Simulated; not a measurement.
Molecular dynamics of C$_{2}$H$_{9}$NOSi$_{2}$

Input file:

```yaml
crystal:
  periodic: [false, false, false]
  atoms:
    - { symbol: C, position_ang: [-1.753374, 0.634753, 1.62243] }
    - { symbol: "N", position_ang: [-1.169342, -0.476334, 1.310145] }
    - { symbol: Si, position_ang: [-0.960547, -0.783432, -0.475185] }
    - { symbol: O, position_ang: [-1.527782, -2.366228, -0.784814] }
    - { symbol: Si, position_ang: [1.226737, -0.412917, -0.930482] }
    - { symbol: C, position_ang: [1.79988, 1.192196, -0.155633] }
    - { symbol: H, position_ang: [-2.149846, 1.399665, 0.920182] }
    - { symbol: H, position_ang: [-1.899537, 0.894702, 2.688108] }
    - { symbol: H, position_ang: [-1.835376, 0.074589, -1.251696] }
    - { symbol: H, position_ang: [-0.983606, -2.948613, -0.154686] }
    - { symbol: H, position_ang: [1.43124, -0.351599, -2.359588] }
    - { symbol: H, position_ang: [2.033205, -1.499785, -0.424257] }
    - { symbol: H, position_ang: [2.864511, 1.361064, -0.34399] }
    - { symbol: H, position_ang: [1.650498, 1.182823, 0.928203] }
    - { symbol: H, position_ang: [1.25154, 2.048516, -0.559439] }
basis:
  gaussian: { orbitals: STO-3G }
hamiltonian:
  xc: pbe0
  dispersion: d4
md:
  timestep: 0.25
  n_steps: 166
  ensemble: nve
  temperature: 100.0
  initial_velocities: maxwell_boltzmann
  seed: 512676
scf:
  lower_state_search: "off"
```

Launched with:

```bash
$ dft run input.yaml --threads 1 --pin off --max-ram 2048MiB --backend cpu --events-out ev --progress --plain --runs-dir out
```

It starts from a relaxed structure.

Output, in part (one step line in 2, the closing report, with atoms numbered from 0):

```
md step     0: t =     0.00 fs  T =   100.0 K  F+E_penalty+E_count = -21244.90463719 eV  E_kin = 0.168038 eV  conserved = -21244.73659919 eV  (14 SCF iters)
md step     2: t =     0.50 fs  T =    97.1 K  F+E_penalty+E_count = -21244.89978099 eV  E_kin = 0.163216 eV  conserved = -21244.73656495 eV  (14 SCF iters)
md step     4: t =     1.00 fs  T =    89.7 K  F+E_penalty+E_count = -21244.88714696 eV  E_kin = 0.150655 eV  conserved = -21244.73649210 eV  (14 SCF iters)
md step     6: t =     1.50 fs  T =    80.2 K  F+E_penalty+E_count = -21244.87120214 eV  E_kin = 0.134791 eV  conserved = -21244.73641151 eV  (14 SCF iters)
md step     8: t =     2.00 fs  T =    71.8 K  F+E_penalty+E_count = -21244.85693344 eV  E_kin = 0.120580 eV  conserved = -21244.73635327 eV  (14 SCF iters)
md step    10: t =     2.50 fs  T =    66.4 K  F+E_penalty+E_count = -21244.84797858 eV  E_kin = 0.111643 eV  conserved = -21244.73633601 eV  (14 SCF iters)
md step    12: t =     3.00 fs  T =    64.9 K  F+E_penalty+E_count = -21244.84541430 eV  E_kin = 0.109050 eV  conserved = -21244.73636402 eV  (14 SCF iters)
md step    14: t =     3.50 fs  T =    66.1 K  F+E_penalty+E_count = -21244.84748822 eV  E_kin = 0.111062 eV  conserved = -21244.73642624 eV  (14 SCF iters)
md step    16: t =     4.00 fs  T =    67.8 K  F+E_penalty+E_count = -21244.85036425 eV  E_kin = 0.113867 eV  conserved = -21244.73649708 eV  (14 SCF iters)
md step    18: t =     4.50 fs  T =    67.4 K  F+E_penalty+E_count = -21244.84972536 eV  E_kin = 0.113181 eV  conserved = -21244.73654386 eV  (14 SCF iters)
md step    20: t =     5.00 fs  T =    63.2 K  F+E_penalty+E_count = -21244.84275788 eV  E_kin = 0.106216 eV  conserved = -21244.73654223 eV  (14 SCF iters)
md step    22: t =     5.50 fs  T =    55.5 K  F+E_penalty+E_count = -21244.82968366 eV  E_kin = 0.093196 eV  conserved = -21244.73648776 eV  (14 SCF iters)
md step    24: t =     6.00 fs  T =    46.1 K  F+E_penalty+E_count = -21244.81392766 eV  E_kin = 0.077521 eV  conserved = -21244.73640623 eV  (14 SCF iters)
md step    26: t =     6.50 fs  T =    38.2 K  F+E_penalty+E_count = -21244.80051025 eV  E_kin = 0.064169 eV  conserved = -21244.73634166 eV  (14 SCF iters)
md step    28: t =     7.00 fs  T =    34.0 K  F+E_penalty+E_count = -21244.79338999 eV  E_kin = 0.057061 eV  conserved = -21244.73632872 eV  (13 SCF iters)
md step    30: t =     7.50 fs  T =    33.9 K  F+E_penalty+E_count = -21244.79338725 eV  E_kin = 0.057018 eV  conserved = -21244.73636969 eV  (14 SCF iters)
md step    32: t =     8.00 fs  T =    36.6 K  F+E_penalty+E_count = -21244.79802185 eV  E_kin = 0.061586 eV  conserved = -21244.73643630 eV  (14 SCF iters)
md step    34: t =     8.50 fs  T =    39.7 K  F+E_penalty+E_count = -21244.80319318 eV  E_kin = 0.066702 eV  conserved = -21244.73649139 eV  (14 SCF iters)
md step    36: t =     9.00 fs  T =    41.0 K  F+E_penalty+E_count = -21244.80542812 eV  E_kin = 0.068917 eV  conserved = -21244.73651132 eV  (14 SCF iters)
md step    38: t =     9.50 fs  T =    39.8 K  F+E_penalty+E_count = -21244.80338093 eV  E_kin = 0.066888 eV  conserved = -21244.73649319 eV  (14 SCF iters)
md step    40: t =    10.00 fs  T =    36.7 K  F+E_penalty+E_count = -21244.79807207 eV  E_kin = 0.061622 eV  conserved = -21244.73645013 eV  (14 SCF iters)
md step    42: t =    10.50 fs  T =    33.2 K  F+E_penalty+E_count = -21244.79210893 eV  E_kin = 0.055707 eV  conserved = -21244.73640240 eV  (13 SCF iters)
md step    44: t =    11.00 fs  T =    31.0 K  F+E_penalty+E_count = -21244.78842904 eV  E_kin = 0.052059 eV  conserved = -21244.73636974 eV  (13 SCF iters)
md step    46: t =    11.50 fs  T =    31.4 K  F+E_penalty+E_count = -21244.78907158 eV  E_kin = 0.052707 eV  conserved = -21244.73636444 eV  (13 SCF iters)
md step    48: t =    12.00 fs  T =    34.5 K  F+E_penalty+E_count = -21244.79436144 eV  E_kin = 0.057972 eV  conserved = -21244.73638942 eV  (13 SCF iters)
md step    50: t =    12.50 fs  T =    39.5 K  F+E_penalty+E_count = -21244.80275799 eV  E_kin = 0.066323 eV  conserved = -21244.73643500 eV  (13 SCF iters)
md step    52: t =    13.00 fs  T =    44.6 K  F+E_penalty+E_count = -21244.81148346 eV  E_kin = 0.075003 eV  conserved = -21244.73648083 eV  (13 SCF iters)
md step    54: t =    13.50 fs  T =    48.4 K  F+E_penalty+E_count = -21244.81778999 eV  E_kin = 0.081286 eV  conserved = -21244.73650362 eV  (14 SCF iters)
md step    56: t =    14.00 fs  T =    49.9 K  F+E_penalty+E_count = -21244.82037148 eV  E_kin = 0.083882 eV  conserved = -21244.73648987 eV  (14 SCF iters)
md step    58: t =    14.50 fs  T =    49.8 K  F+E_penalty+E_count = -21244.82014397 eV  E_kin = 0.083697 eV  conserved = -21244.73644696 eV  (14 SCF iters)
md step    60: t =    15.00 fs  T =    49.6 K  F+E_penalty+E_count = -21244.81975773 eV  E_kin = 0.083355 eV  conserved = -21244.73640226 eV  (14 SCF iters)
md step    62: t =    15.50 fs  T =    50.9 K  F+E_penalty+E_count = -21244.82195972 eV  E_kin = 0.085575 eV  conserved = -21244.73638424 eV  (14 SCF iters)
md step    64: t =    16.00 fs  T =    54.4 K  F+E_penalty+E_count = -21244.82787346 eV  E_kin = 0.091470 eV  conserved = -21244.73640298 eV  (14 SCF iters)
md step    66: t =    16.50 fs  T =    59.5 K  F+E_penalty+E_count = -21244.83642851 eV  E_kin = 0.099987 eV  conserved = -21244.73644185 eV  (14 SCF iters)
md step    68: t =    17.00 fs  T =    64.7 K  F+E_penalty+E_count = -21244.84524883 eV  E_kin = 0.108772 eV  conserved = -21244.73647664 eV  (14 SCF iters)
md step    70: t =    17.50 fs  T =    68.8 K  F+E_penalty+E_count = -21244.85212714 eV  E_kin = 0.115635 eV  conserved = -21244.73649179 eV  (14 SCF iters)
md step    72: t =    18.00 fs  T =    71.1 K  F+E_penalty+E_count = -21244.85600907 eV  E_kin = 0.119522 eV  conserved = -21244.73648675 eV  (14 SCF iters)
md step    74: t =    18.50 fs  T =    71.8 K  F+E_penalty+E_count = -21244.85708783 eV  E_kin = 0.120618 eV  conserved = -21244.73647023 eV  (14 SCF iters)
md step    76: t =    19.00 fs  T =    71.3 K  F+E_penalty+E_count = -21244.85631778 eV  E_kin = 0.119866 eV  conserved = -21244.73645167 eV  (14 SCF iters)
md step    78: t =    19.50 fs  T =    70.4 K  F+E_penalty+E_count = -21244.85481688 eV  E_kin = 0.118379 eV  conserved = -21244.73643832 eV  (14 SCF iters)
md step    80: t =    20.00 fs  T =    69.6 K  F+E_penalty+E_count = -21244.85340126 eV  E_kin = 0.116967 eV  conserved = -21244.73643454 eV  (14 SCF iters)
md step    82: t =    20.50 fs  T =    68.9 K  F+E_penalty+E_count = -21244.85229362 eV  E_kin = 0.115852 eV  conserved = -21244.73644187 eV  (14 SCF iters)
md step    84: t =    21.00 fs  T =    68.2 K  F+E_penalty+E_count = -21244.85102578 eV  E_kin = 0.114568 eV  conserved = -21244.73645798 eV  (14 SCF iters)
md step    86: t =    21.50 fs  T =    66.7 K  F+E_penalty+E_count = -21244.84862737 eV  E_kin = 0.112153 eV  conserved = -21244.73647394 eV  (14 SCF iters)
md step    88: t =    22.00 fs  T =    64.1 K  F+E_penalty+E_count = -21244.84418015 eV  E_kin = 0.107703 eV  conserved = -21244.73647746 eV  (14 SCF iters)
md step    90: t =    22.50 fs  T =    60.2 K  F+E_penalty+E_count = -21244.83759126 eV  E_kin = 0.101133 eV  conserved = -21244.73645863 eV  (14 SCF iters)
md step    92: t =    23.00 fs  T =    55.8 K  F+E_penalty+E_count = -21244.83012220 eV  E_kin = 0.093700 eV  conserved = -21244.73642175 eV  (14 SCF iters)
md step    94: t =    23.50 fs  T =    52.2 K  F+E_penalty+E_count = -21244.82407757 eV  E_kin = 0.087690 eV  conserved = -21244.73638793 eV  (13 SCF iters)
md step    96: t =    24.00 fs  T =    50.7 K  F+E_penalty+E_count = -21244.82150560 eV  E_kin = 0.085122 eV  conserved = -21244.73638347 eV  (13 SCF iters)
md step    98: t =    24.50 fs  T =    51.3 K  F+E_penalty+E_count = -21244.82264935 eV  E_kin = 0.086231 eV  conserved = -21244.73641804 eV  (13 SCF iters)
md step   100: t =    25.00 fs  T =    52.9 K  F+E_penalty+E_count = -21244.82541456 eV  E_kin = 0.088942 eV  conserved = -21244.73647269 eV  (14 SCF iters)
md step   102: t =    25.50 fs  T =    53.5 K  F+E_penalty+E_count = -21244.82649606 eV  E_kin = 0.089983 eV  conserved = -21244.73651267 eV  (14 SCF iters)
md step   104: t =    26.00 fs  T =    51.7 K  F+E_penalty+E_count = -21244.82343894 eV  E_kin = 0.086926 eV  conserved = -21244.73651285 eV  (14 SCF iters)
md step   106: t =    26.50 fs  T =    47.4 K  F+E_penalty+E_count = -21244.81615814 eV  E_kin = 0.079684 eV  conserved = -21244.73647384 eV  (14 SCF iters)
md step   108: t =    27.00 fs  T =    42.0 K  F+E_penalty+E_count = -21244.80696623 eV  E_kin = 0.070549 eV  conserved = -21244.73641687 eV  (14 SCF iters)
md step   110: t =    27.50 fs  T =    37.4 K  F+E_penalty+E_count = -21244.79929443 eV  E_kin = 0.062924 eV  conserved = -21244.73637022 eV  (14 SCF iters)
md step   112: t =    28.00 fs  T =    35.5 K  F+E_penalty+E_count = -21244.79599857 eV  E_kin = 0.059645 eV  conserved = -21244.73635330 eV  (13 SCF iters)
md step   114: t =    28.50 fs  T =    36.8 K  F+E_penalty+E_count = -21244.79812802 eV  E_kin = 0.061757 eV  conserved = -21244.73637130 eV  (14 SCF iters)
md step   116: t =    29.00 fs  T =    40.6 K  F+E_penalty+E_count = -21244.80456792 eV  E_kin = 0.068151 eV  conserved = -21244.73641649 eV  (14 SCF iters)
md step   118: t =    29.50 fs  T =    45.3 K  F+E_penalty+E_count = -21244.81251274 eV  E_kin = 0.076041 eV  conserved = -21244.73647216 eV  (14 SCF iters)
md step   120: t =    30.00 fs  T =    48.8 K  F+E_penalty+E_count = -21244.81850071 eV  E_kin = 0.081982 eV  conserved = -21244.73651840 eV  (14 SCF iters)
md step   122: t =    30.50 fs  T =    49.5 K  F+E_penalty+E_count = -21244.81969564 eV  E_kin = 0.083160 eV  conserved = -21244.73653590 eV  (14 SCF iters)
md step   124: t =    31.00 fs  T =    46.8 K  F+E_penalty+E_count = -21244.81509850 eV  E_kin = 0.078586 eV  conserved = -21244.73651270 eV  (14 SCF iters)
md step   126: t =    31.50 fs  T =    41.5 K  F+E_penalty+E_count = -21244.80626090 eV  E_kin = 0.069809 eV  conserved = -21244.73645231 eV  (14 SCF iters)
md step   128: t =    32.00 fs  T =    36.1 K  F+E_penalty+E_count = -21244.79698877 eV  E_kin = 0.060609 eV  conserved = -21244.73637947 eV  (14 SCF iters)
md step   130: t =    32.50 fs  T =    33.0 K  F+E_penalty+E_count = -21244.79178026 eV  E_kin = 0.055448 eV  conserved = -21244.73633204 eV  (13 SCF iters)
md step   132: t =    33.00 fs  T =    34.0 K  F+E_penalty+E_count = -21244.79352696 eV  E_kin = 0.057188 eV  conserved = -21244.73633865 eV  (13 SCF iters)
md step   134: t =    33.50 fs  T =    38.9 K  F+E_penalty+E_count = -21244.80181809 eV  E_kin = 0.065421 eV  conserved = -21244.73639705 eV  (14 SCF iters)
md step   136: t =    34.00 fs  T =    45.6 K  F+E_penalty+E_count = -21244.81308583 eV  E_kin = 0.076612 eV  conserved = -21244.73647419 eV  (13 SCF iters)
md step   138: t =    34.50 fs  T =    51.2 K  F+E_penalty+E_count = -21244.82258765 eV  E_kin = 0.086059 eV  conserved = -21244.73652872 eV  (14 SCF iters)
md step   140: t =    35.00 fs  T =    53.8 K  F+E_penalty+E_count = -21244.82691467 eV  E_kin = 0.090379 eV  conserved = -21244.73653569 eV  (14 SCF iters)
md step   142: t =    35.50 fs  T =    53.0 K  F+E_penalty+E_count = -21244.82552989 eV  E_kin = 0.089032 eV  conserved = -21244.73649756 eV  (14 SCF iters)
md step   144: t =    36.00 fs  T =    50.1 K  F+E_penalty+E_count = -21244.82069997 eV  E_kin = 0.084264 eV  conserved = -21244.73643619 eV  (14 SCF iters)
md step   146: t =    36.50 fs  T =    47.5 K  F+E_penalty+E_count = -21244.81617238 eV  E_kin = 0.079792 eV  conserved = -21244.73638025 eV  (14 SCF iters)
md step   148: t =    37.00 fs  T =    47.0 K  F+E_penalty+E_count = -21244.81539319 eV  E_kin = 0.079040 eV  conserved = -21244.73635348 eV  (14 SCF iters)
md step   150: t =    37.50 fs  T =    49.8 K  F+E_penalty+E_count = -21244.82001857 eV  E_kin = 0.083652 eV  conserved = -21244.73636692 eV  (14 SCF iters)
md step   152: t =    38.00 fs  T =    55.2 K  F+E_penalty+E_count = -21244.82921387 eV  E_kin = 0.092798 eV  conserved = -21244.73641591 eV  (14 SCF iters)
md step   154: t =    38.50 fs  T =    61.6 K  F+E_penalty+E_count = -21244.83994059 eV  E_kin = 0.103459 eV  conserved = -21244.73648178 eV  (14 SCF iters)
md step   156: t =    39.00 fs  T =    66.4 K  F+E_penalty+E_count = -21244.84814586 eV  E_kin = 0.111609 eV  conserved = -21244.73653689 eV  (14 SCF iters)
md step   158: t =    39.50 fs  T =    67.8 K  F+E_penalty+E_count = -21244.85049061 eV  E_kin = 0.113936 eV  conserved = -21244.73655468 eV  (14 SCF iters)
md step   160: t =    40.00 fs  T =    65.1 K  F+E_penalty+E_count = -21244.84598008 eV  E_kin = 0.109458 eV  conserved = -21244.73652226 eV  (13 SCF iters)
md step   162: t =    40.50 fs  T =    59.7 K  F+E_penalty+E_count = -21244.83669979 eV  E_kin = 0.100249 eV  conserved = -21244.73645094 eV  (14 SCF iters)
md step   164: t =    41.00 fs  T =    54.0 K  F+E_penalty+E_count = -21244.82704038 eV  E_kin = 0.090663 eV  conserved = -21244.73637718 eV  (14 SCF iters)
md step   166: t =    41.50 fs  T =    50.7 K  F+E_penalty+E_count = -21244.82151633 eV  E_kin = 0.085175 eV  conserved = -21244.73634139 eV  (13 SCF iters)
Total energy: -21244.82153786 eV, -780.7327912592 hartree
Atom 0 at    -1.803242     0.622435     1.651540 Å, force    -0.394901     0.318460    -0.662319 eV/Å
Atom 1 at    -1.244080    -0.490941     1.320085 Å, force     0.318257    -0.181966     0.368856 eV/Å
Atom 2 at    -0.962298    -0.770281    -0.447861 Å, force    -0.731409     0.174339    -0.237479 eV/Å
Atom 3 at    -1.470578    -2.360082    -0.804334 Å, force    -0.821717     0.810493    -0.706345 eV/Å
Atom 4 at     1.209038    -0.407244    -0.930356 Å, force     0.358616    -0.141396     0.428944 eV/Å
Atom 5 at     1.895594     1.181295    -0.222211 Å, force    -0.289481     0.587063     0.290992 eV/Å
Atom 6 at    -2.168943     1.424499     0.954211 Å, force     0.222548    -0.290427     0.247962 eV/Å
Atom 7 at    -2.022959     0.837354     2.706285 Å, force     0.040401     0.059757     0.347737 eV/Å
Atom 8 at    -1.934140     0.056866    -1.157983 Å, force     0.364306    -0.066421    -0.097308 eV/Å
Atom 9 at    -0.867752    -2.935976    -0.271109 Å, force     0.850476    -0.888119     0.768169 eV/Å
Atom 10 at     1.397459    -0.448613    -2.350852 Å, force     0.030761     0.093315    -0.309359 eV/Å
Atom 11 at     1.991824    -1.491627    -0.381440 Å, force    -0.075822    -0.071632    -0.024714 eV/Å
Atom 12 at     2.983310     1.258186    -0.385478 Å, force    -0.375104     0.042051    -0.047230 eV/Å
Atom 13 at     1.715657     1.266922     0.866890 Å, force     0.098568    -0.202950    -0.471932 eV/Å
Atom 14 at     1.394415     2.051381    -0.684363 Å, force     0.404503    -0.242569     0.104027 eV/Å
Dipole moment:     0.229922     0.209221    -0.130180 e Å
```

All steps were run. The conserved energy stayed within 0.018 meV per atom of its start (net change 0.017 meV per atom), so the integration is sound. A run of 0.042 ps of so small a system gives no equilibrium averages. Limits of this set-up: minimal basis.

The same pairs are bonded in the first frame and the last. Pairs count as bonded within 1.25 times the sum of covalent radii (0.12 Å more for H–H).

Last frame:

```xyz
15
Properties=species:S:1:pos:R:3
C -1.803 0.622 1.651
N -1.244 -0.491 1.320
Si -0.962 -0.770 -0.448
O -1.471 -2.360 -0.804
Si 1.209 -0.407 -0.930
C 1.896 1.181 -0.222
H -2.169 1.425 0.954
H -2.023 0.837 2.706
H -1.934 0.057 -1.158
H -0.868 -2.936 -0.271
H 1.397 -0.449 -2.351
H 1.992 -1.492 -0.381
H 2.983 1.258 -0.386
H 1.716 1.267 0.867
H 1.394 2.051 -0.684
```

The run took 5.9 min on 1 thread of Arm Neoverse V2, on a shared host, peak memory 0.23 GiB.
